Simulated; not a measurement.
The europium ion Eu3+, configuration [Xe] 4f6.

Calculated with a radial shooting solver on a logarithmic mesh with Libxc functionals: Dirac Kohn-Sham, exchange-only B88, spin-unpolarised, spherical densities, finite nucleus; open shells are shared between the two j in proportion to 2j + 1; Fermi nuclear charge, rms radius 5.1115 fm.

Energy parts (hartree):
| part | energy |
|---|---|
| total | -10847.4772 |
| kinetic | 11797.0291 |
| electron-nucleus | -26555.4442 |
| Hartree | 4150.7345 |
| exchange | -239.7965 |

Orbitals (lengths in bohr, moments of r in powers of bohr; <r^-3> diverges for s and p1/2; r(max) is where P^2 peaks):
| orbital | occ. | eigenvalue (hartree) | <r^-3> | r(max) | <r> | <r^2> | small-component weight |
|---|---|---|---|---|---|---|---|
| 1s1/2 | 2 | -1776.794 | - | 0.01420 | 0.02232 | 0.0006793 | 5.50e-02 |
| 2s1/2 | 2 | -292.5736 | - | 0.08072 | 0.09459 | 0.01062 | 1.21e-02 |
| 2p1/2 | 2 | -277.6562 | - | 0.06106 | 0.07906 | 0.007723 | 1.22e-02 |
| 2p3/2 | 4 | -253.8345 | 9388 | 0.06679 | 0.08580 | 0.008962 | 1.13e-02 |
| 3s1/2 | 2 | -65.26623 | - | 0.2291 | 0.2492 | 0.07109 | 3.81e-03 |
| 3p1/2 | 2 | -58.81759 | - | 0.2162 | 0.2388 | 0.06633 | 3.76e-03 |
| 3p3/2 | 4 | -53.96298 | 1975 | 0.2284 | 0.2517 | 0.07347 | 3.52e-03 |
| 3d3/2 | 4 | -42.78977 | 330.6 | 0.1818 | 0.2236 | 0.05887 | 3.40e-03 |
| 3d5/2 | 6 | -41.73353 | 295.1 | 0.1852 | 0.2276 | 0.06087 | 3.33e-03 |
| 4s1/2 | 2 | -13.84743 | - | 0.5274 | 0.5653 | 0.3609 | 1.21e-03 |
| 4p1/2 | 2 | -11.35429 | - | 0.5324 | 0.5781 | 0.3805 | 1.14e-03 |
| 4p3/2 | 4 | -10.27745 | 439.0 | 0.5582 | 0.6073 | 0.4195 | 1.05e-03 |
| 4d3/2 | 4 | -6.16853 | 62.22 | 0.5675 | 0.6456 | 0.4836 | 8.89e-04 |
| 4d5/2 | 6 | -5.97454 | 54.80 | 0.5759 | 0.6559 | 0.4991 | 8.66e-04 |
| 5s1/2 | 2 | -2.62688 | - | 1.220 | 1.351 | 2.050 | 2.64e-04 |
| 5p1/2 | 2 | -1.93319 | - | 1.326 | 1.502 | 2.551 | 2.13e-04 |
| 5p3/2 | 4 | -1.77872 | 62.40 | 1.399 | 1.587 | 2.843 | 1.92e-04 |
| 4f5/2 | 2.57143 | -1.17906 | 7.602 | 0.5823 | 0.8742 | 0.9875 | 5.09e-04 |
| 4f7/2 | 3.42857 | -1.15413 | 7.344 | 0.5871 | 0.8850 | 1.014 | 5.00e-04 |
| 5d3/2 | 0 | -0.87468 | 4.892 | 1.826 | 2.195 | 5.541 | 9.93e-05 |
| 5d5/2 | 0 | -0.85971 | 4.283 | 1.858 | 2.232 | 5.722 | 9.62e-05 |
| 6s1/2 | 0 | -0.79424 | - | 2.944 | 3.195 | 11.36 | 5.62e-05 |
| 6p1/2 | 0 | -0.62766 | - | 3.394 | 3.684 | 15.14 | 4.41e-05 |

The highest occupied level is 4f7/2 at -31.406 eV. The density falls to 0.001 e/bohr^3 at r = 3.30 bohr. The electron density at the nucleus is 5.794e+05 e/bohr^3. Summed over all electrons, <r^2> = 35.92 bohr^2, which gives a Langevin (diamagnetic) susceptibility term of -28.5 x 10^-6 cm^3/mol.

The calculation behind this took 0.22 s (wall time) on one thread of Arm Neoverse N1. The host was shared with other jobs.
